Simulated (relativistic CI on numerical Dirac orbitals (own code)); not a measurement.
**One change at a time: Bh XLIX**

Base calculation: Dirac-Coulomb-Breit CI, orbitals from a KLI potential per configuration, model QED (radiative potential, 1s self-energy scaled to tabulated hydrogen-like ionisation energies), unscaled Slater integrals.

Configuration list (outside the closed core [Ar] 3d10): 4s2.4p6.4d10.4f13, 4s2.4p6.4d9.4f14, 4s2.4p6.4d10.4f12.5s, 4s2.4p6.4d10.4f11.5s2, 4s2.4p6.4d10.4f12.5p, 4s2.4p5.4d10.4f14, 4s2.4p6.4d10.4f11.5s.5p, 4s2.4p6.4d9.4f13.5s, 4s2.4p6.4d10.4f12.5d, 4s2.4p6.4d9.4f12.5s2, 4s2.4p6.4d10.4f11.5p2, 4s2.4p6.4d10.4f11.5s.5d, 4s.4p6.4d10.4f14, 4s2.4p6.4d8.4f14.5s, 4s2.4p6.4d10.4f12.5f, 4s2.4p6.4d9.4f13.5p, 4s2.4p6.4d9.4f12.5s.5p, 4s2.4p6.4d10.4f11.5p.5d, 4s2.4p6.4d8.4f14.5p, 4s2.4p6.4d10.4f12.6s, 4s2.4p6.4d10.4f12.5g, 4s2.4p6.4d8.4f13.5s2, 4s2.4p6.4d9.4f12.5p2, 4s2.4p6.4d10.4f11.5d2, 4s2.4p6.4d10.4f12.6p, 4s2.4p6.4d9.4f13.5d, 4s2.4p5.4d10.4f12.5s2, 4s2.4p6.4d8.4f14.5d, 4s2.4p5.4d10.4f13.5s, 4s2.4p5.4d9.4f14.5s, 4s2.4p6.4d10.4f12.6d, 4s2.4p6.4d10.4f12.7s, 4s2.4p6.4d9.4f13.6s, 4p6.4d10.4f14.5s. Levels of other configurations are missing.

Variants: (1) valence Slater integrals scaled by 0.9; (2) Breit term removed; (3) non-relativistic limit. Shifts of the energy above 4s2.4p6.4d10.4f13 2F°_7/2, in eV, for the lowest level and the first level of each name with at least 55 % of one term (blank where a level changes its place among those of its configuration and J or its character, or is not in the variant):

| Level | Base | Δ(1) | Δ(2) | Δ(3) |
| --- | --- | --- | --- | --- |
| 4s2.4p6.4d10.4f13 2F°_7/2 | 0.000 | 0.000 | 0.000 | 0.000 |
| 4s2.4p6.4d10.4f13 2F°_5/2 | 29.232 | -0.015 | +0.759 | -29.232 |
| 4s2.4p6.4d10.4f12.5s 4H_13/2 | 367.941 | +0.582 | -1.637 | +338.472 |
| 4s2.4p6.4d10.4f12.5s 2H_11/2 | 370.002 | +0.383 | -1.700 |  |
| 4s2.4p6.4d10.4f12.5s 4F_9/2 | 370.213 | +0.367 | -1.969 |  |
| 4s2.4p6.4d10.4f12.5s 4H_11/2 | 397.155 | +0.564 | -0.950 |  |
| 4s2.4p6.4d10.4f12.5s 4H_9/2 | 397.167 | +0.597 | -1.024 |  |
| 4s2.4p6.4d10.4f12.5s 4F_7/2 | 399.218 | +0.420 | -1.187 | +310.057 |
| 4s2.4p6.4d10.4f12.5s 4F_5/2 | 400.618 | +0.288 | -1.309 |  |
| 4s2.4p6.4d10.4f12.5s 4P_5/2 | 406.987 | -0.319 | -1.328 |  |
| 4s2.4p6.4d10.4f12.5s 2I_13/2 | 408.695 | -0.651 | -0.635 | +311.750 |
| 4s2.4p6.4d10.4f12.5s 2I_11/2 | 408.856 | -0.638 | -0.713 | +311.589 |
| 4s2.4p6.4d10.4f12.5s 4P_3/2 | 411.435 | -0.732 | -1.654 | +308.722 |
| 4s2.4p6.4d10.4f12.5s 2P_1/2 | 412.872 | -0.886 | -1.682 | +309.595 |

At this charge energies of transitions that change n are usually good to better than 1 %, and those within a shell (Δn = 0) to a few per cent.

Ionisation energy from the two ground configurations alone: base 2619.22 eV; Breit term removed 2620.28 eV.

LS names give the leading component of a level, which can be under half, so a name can repeat, a term be missing and a line seem to break the LS rules.

Run times: 4 timed runs behind this took 17 to 19 s of wall time each, on one thread (processor not recorded).
